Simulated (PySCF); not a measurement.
Isomers of C7H9NOS, mass 155.040 u with the commonest isotopes. Method used: PBE0/pcSseg-1 in PySCF (dipole) on a GFN2-xTB geometry, gas phase. One conformer each, none proved a minimum here; rigid rotors.

Question: Order these by rotational constant A, smallest first.
A. `[CH2:1]=[N:2][CH2:3][c:4]1[cH:5][c:6]([S:7][CH3:8])[cH:9][o:10]1` with C1–N2–C3–C4 -3°, N2–C3–C4–C5 -80°, C5–C6–S7–C8 -5°
B. `[CH2:1]=[C:2]1[C@@H:3]([C:4]#[N:5])[C@H:6]([CH3:7])[CH2:8][S@@:9]1=[O:10]` with C1–C2–C3–C4 87°, C2–C3–C6–C7 77°, C3–C6–C8–S9 43°, C6–C8–S9–O10 81°
C. `[CH3:1][C:2]1([CH3:3])[CH2:4][CH:5]=[C:6]([C:7]#[N:8])[S@@:9]1=[O:10]` with C1–C2–C4–C5 -148°, C2–C4–C5–C6 19°, C5–C6–S9–O10 88°, C1–C2–S9–C6 148°
D. `[CH:1]#[C:2][C@@H:3]1[CH2:4][NH:5][C:6](=[O:7])[C@@H:8]1[S:9][CH3:10]` with C6–C8–S9–C10 73°, C2–C3–C4–N5 -154°, C3–C4–N5–C6 20°, C4–N5–C6–O7 177°, N5–C6–C8–S9 98°
E. `[CH3:1][c:2]1[cH:3][cH:4][n+:5]([O-:6])[cH:7][c:8]1[CH2:9][SH:10]` with C7–C8–C9–S10 -101°, C8–C9–S10–H 60°
F. `[CH2:1]=[C:2]1[C@@H:3]([C:4]#[N:5])[C@@H:6]([CH3:7])[CH2:8][S@@:9]1=[O:10]` with C1–C2–C3–C4 78°, C2–C3–C6–C7 -166°, C3–C6–C8–S9 50°, C6–C8–S9–O10 70°
G. `[CH3:1][S@:2](=[O:3])[c:4]1[cH:5][cH:6][cH:7][cH:8][c:9]1[NH2:10]` with C1–S2–C4–C5 -99°
H. `[CH2:1]=[C:2]1[C@@H:3]([C:4]#[N:5])[C@@H:6]([CH3:7])[CH2:8][S@:9]1=[O:10]` with C1–C2–C3–C4 22°, C2–C3–C6–C7 -72°, C3–C6–C8–S9 -43°, C6–C8–S9–O10 -86°

Answer: D (1566 MHz), B (1629 MHz), F (1685 MHz), E (1896 MHz), H (1935 MHz), C (2090 MHz), G (2135 MHz), A (2470 MHz).

Question: Order these by rotational constant C, smallest first.
A. `[CH2:1]=[C:2]1[C@@H:3]([C:4]#[N:5])[C@H:6]([CH3:7])[CH2:8][S@@:9]1=[O:10]` with C1–C2–C3–C4 87°, C2–C3–C6–C7 77°, C3–C6–C8–S9 43°, C6–C8–S9–O10 81°
B. `[CH2:1]=[N:2][CH2:3][c:4]1[cH:5][c:6]([S:7][CH3:8])[cH:9][o:10]1` with C1–N2–C3–C4 -3°, N2–C3–C4–C5 -80°, C5–C6–S7–C8 -5°
C. `[CH2:1]=[C:2]1[C@@H:3]([C:4]#[N:5])[C@@H:6]([CH3:7])[CH2:8][S@:9]1=[O:10]` with C1–C2–C3–C4 22°, C2–C3–C6–C7 -72°, C3–C6–C8–S9 -43°, C6–C8–S9–O10 -86°
D. `[CH2:1]=[C:2]1[C@@H:3]([C:4]#[N:5])[C@@H:6]([CH3:7])[CH2:8][S@@:9]1=[O:10]` with C1–C2–C3–C4 78°, C2–C3–C6–C7 -166°, C3–C6–C8–S9 50°, C6–C8–S9–O10 70°
E. `[CH:1]#[C:2][C@@H:3]1[CH2:4][NH:5][C:6](=[O:7])[C@@H:8]1[S:9][CH3:10]` with C6–C8–S9–C10 73°, C2–C3–C4–N5 -154°, C3–C4–N5–C6 20°, C4–N5–C6–O7 177°, N5–C6–C8–S9 98°
F. `[CH3:1][S@:2](=[O:3])[c:4]1[cH:5][cH:6][cH:7][cH:8][c:9]1[NH2:10]` with C1–S2–C4–C5 -99°
G. `[CH3:1][c:2]1[cH:3][cH:4][n+:5]([O-:6])[cH:7][c:8]1[CH2:9][SH:10]` with C7–C8–C9–S10 -101°, C8–C9–S10–H 60°

Answer: B (547.3 MHz), G (612.9 MHz), E (728.6 MHz), F (746.9 MHz), D (791.2 MHz), C (810.3 MHz), A (900.2 MHz).

Question: Order these by rotational constant B, smallest first.
A. `[CH3:1][c:2]1[cH:3][cH:4][n+:5]([O-:6])[cH:7][c:8]1[CH2:9][SH:10]` with C7–C8–C9–S10 -101°, C8–C9–S10–H 60°
B. `[CH3:1][S@:2](=[O:3])[c:4]1[cH:5][cH:6][cH:7][cH:8][c:9]1[NH2:10]` with C1–S2–C4–C5 -99°
C. `[CH2:1]=[C:2]1[C@@H:3]([C:4]#[N:5])[C@H:6]([CH3:7])[CH2:8][S@@:9]1=[O:10]` with C1–C2–C3–C4 87°, C2–C3–C6–C7 77°, C3–C6–C8–S9 43°, C6–C8–S9–O10 81°
D. `[CH2:1]=[N:2][CH2:3][c:4]1[cH:5][c:6]([S:7][CH3:8])[cH:9][o:10]1` with C1–N2–C3–C4 -3°, N2–C3–C4–C5 -80°, C5–C6–S7–C8 -5°
E. `[CH:1]#[C:2][C@@H:3]1[CH2:4][NH:5][C:6](=[O:7])[C@@H:8]1[S:9][CH3:10]` with C6–C8–S9–C10 73°, C2–C3–C4–N5 -154°, C3–C4–N5–C6 20°, C4–N5–C6–O7 177°, N5–C6–C8–S9 98°
F. `[CH2:1]=[C:2]1[C@@H:3]([C:4]#[N:5])[C@@H:6]([CH3:7])[CH2:8][S@:9]1=[O:10]` with C1–C2–C3–C4 22°, C2–C3–C6–C7 -72°, C3–C6–C8–S9 -43°, C6–C8–S9–O10 -86°

Answer: D (612.8 MHz), A (801.9 MHz), B (924.3 MHz), F (1003 MHz), C (1071 MHz), E (1115 MHz).

| SMILES | point group | Ia (u·Å²) | Ib (u·Å²) | Ic (u·Å²) | κ | μa (D) | μb (D) | μc (D) |
| --- | --- | --- | --- | --- | --- | --- | --- | --- |
| C=C1[C@@H](C#N)[C@H](C)C[S@@]1=O | C1 | 310.17 | 471.98 | 561.42 | -0.53 | 0.28 | 1.33 | 1.73 |
| C[S@](=O)c1ccccc1N | C1 | 236.70 | 546.79 | 676.63 | -0.74 | 1.60 | 0.49 | 1.78 |
| C=NCc1cc(SC)co1 | C1 | 204.57 | 824.71 | 923.43 | -0.93 | 1.09 | 1.41 | 0.18 |
| Cc1cc[n+]([O-])cc1CS | C1 | 266.61 | 630.22 | 824.58 | -0.71 | 2.31 | 2.56 | 0.74 |
| C#C[C@@H]1CNC(=O)[C@@H]1SC | C1 | 322.65 | 453.12 | 693.67 | -0.08 | 2.29 | 1.04 | 0.34 |
| C=C1[C@@H](C#N)[C@@H](C)C[S@@]1=O | C1 | 299.94 | 469.50 | 638.76 | -0.36 | 0.74 | 0.57 | 1.16 |
| C=C1[C@@H](C#N)[C@@H](C)C[S@]1=O | C1 | 261.18 | 503.94 | 623.73 | -0.66 | 0.96 | 1.24 | 3.43 |
| CC1(C)CC=C(C#N)[S@@]1=O | C1 | 241.81 | 549.81 | 631.22 | -0.82 | 5.05 | 4.21 | 0.05 |

Timing: 8 timed runs behind this (PBE0/pcSseg-1 NMR shielding; inputs of 19 atoms) took 45 to 58 s of wall time each (median 49 s), on one thread of Arm Neoverse V1 or Arm Neoverse V2 (where recorded). Some hosts were shared with other jobs.
